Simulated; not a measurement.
Al(CNMe)H3 (C2H6AlN), relaxed as a singlet with RKS PBE-D4/def2-SVP, starting from the GFN2-xTB geometry. Force threshold 0.02 eV/Å.

Another isomer (singlet) lies 0.91 eV lower at PBE0-D4/def2-TZVP; other spin states weren't run for this one.

Start:

```tsv
atom	x (Å)	y (Å)	z (Å)
Al1	0.386	1.287	2.058
C2	0.042	0.129	0.292
C3	-0.348	-1.160	-1.864
N4	-0.134	-0.456	-0.686
H5	-0.908	-2.071	-1.642
H6	0.614	-1.420	-2.308
H7	-0.917	-0.538	-2.555
H8	1.157	2.469	1.370
H9	1.219	0.238	2.871
H10	-1.111	1.521	2.463
```

```
step  energy (eV)  largest force component (eV/Å)  SCF passes
   1  -10243.8754                           2.852          23
   2  -10243.9783                           0.348          27
   3  -10243.9858                           0.062          29
   4  -10243.9861                           0.026          30
   5  -10243.9864                           0.072          28
   6  -10243.9865                           0.004          29
```

Force components are those of the run's own axes.

End:

```xyz
10

Al    0.383    1.279    2.039
C     0.055    0.180    0.299
C    -0.351   -1.171   -1.868
N    -0.130   -0.435   -0.685
H    -0.917   -2.095   -1.637
H     0.619   -1.447   -2.327
H    -0.932   -0.561   -2.588
H     1.187    2.530    1.404
H     1.237    0.193    2.879
H    -1.151    1.527    2.484
```

By distances, no bond broke or formed. The bond that changes most is Al1–C2, from 2.14 to 2.08 Å (atoms count from 1).

No frequencies were taken in this run, so the end may be a saddle point.

It took 9.5 s on 2 threads of Arm Neoverse V1 on a shared host.
